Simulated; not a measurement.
MP2, SCS-MP2 and SOS-MP2 from spin components

System: CH5S, charge +1, singlet, geometry from GFN2-xTB. Level: MP2/cc-pVDZ run with an electronic-structure code. Sums are taken with unrounded values, so a last digit can differ.

The program was given this input:
Input:
```yaml
crystal:
  periodic: [false, false, false]
  atoms:
    - {symbol: C, position_ang: [-1.13733988, -0.15488493, 0.31956678]}
    - {symbol: S, position_ang: [0.57631004, 0.06030404, -0.26311906]}
    - {symbol: H, position_ang: [-1.76532359, 0.54315093, -0.22980945]}
    - {symbol: H, position_ang: [-1.44558655, -1.16978631, 0.07792438]}
    - {symbol: H, position_ang: [-1.21784394, 0.02192839, 1.38740599]}
    - {symbol: H, position_ang: [0.83830333, 1.23610769, 0.35754640]}
    - {symbol: H, position_ang: [1.19352933, -0.66695567, 0.69943691]}
basis:
  gaussian:
    orbitals: cc-pVDZ
total_charge: 1
magnetization: {spin_polarized: false}
correlation: {method: mp2}
```

It gave an SCF energy of -438.029786 Eh, a same-spin correlation energy of -0.060044 Eh and an opposite-spin one of -0.225342 Eh.

Task: Work out the MP2, SCS-MP2 (6/5 and 1/3) and SOS-MP2 (1.3 and 0) correlation and total energies.

Result: MP2: -0.225342 + (-0.060044) = -0.285386 Eh, total -438.315172 Eh, as the program printed. SCS-MP2: 1.2 × (-0.225342) + (-0.060044)/3 = -0.290425 Eh, total -438.320211 Eh. SOS-MP2: 1.3 × (-0.225342) = -0.292945 Eh, total -438.322730 Eh. Opposite spins carry 79 % of the MP2 correlation; same-spin pairs are already kept apart by exchange.
